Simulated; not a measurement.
Values are calculated unless marked as measured or tabulated.
Species: Rn. Configuration: [Rn].

Code: a radial shooting solver on a logarithmic mesh with Libxc functionals. Model: scalar-relativistic Kohn-Sham, LB94 model potential, spin-polarised, spherical densities, finite nucleus; Fermi nuclear charge, rms radius 5.6915 fm.

Energy parts (Ry):
part                    energy
kinetic             54103.7547
electron-nucleus  -118310.1275
Hartree             17950.2738
(The LB94 potential has no energy functional, so no total or exchange-correlation energy is given.)

Orbitals (lengths in bohr, moments of r in powers of bohr):
orbital  occ.  eigenvalue (Ry)      <r>    <1/r>
1s          2        -7266.533  0.01502    109.4
2s          2        -1325.071  0.06316    25.73
2p          6        -1124.550  0.05789    22.22
3s          2        -325.8461   0.1629    9.520
3p          6        -269.1210   0.1657    8.518
3d         10        -214.5608   0.1503    7.965
4s          2        -78.00795   0.3570    4.113
4p          6        -59.50778   0.3819    3.671
4d         10        -39.08043   0.3987    3.315
4f         14        -16.79764   0.4057    2.960
5s          2        -15.37593   0.7656    1.806
5p          6         -9.90746   0.8681    1.551
5d         10         -3.88737    1.069    1.229
6s          2         -2.00057    1.826   0.7151
6p          6         -0.90489    2.438   0.5272
7s          0         -0.32312    5.228   0.2374
7p          0         -0.17502    7.476   0.1689
6d          0         -0.16614    5.705   0.2202
5f          0         -0.05389    19.14  0.06020

The highest occupied level is 6p at -12.312 eV. Summed over all electrons, <r^2> = 74.23 bohr^2, which gives a Langevin (diamagnetic) susceptibility term of -58.8 x 10^-6 cm^3/mol. The electron density at the nucleus is 4.098e+06 e/bohr^3 (large components only).

Cost: the run behind this needed 12 s on one thread (processor not recorded).
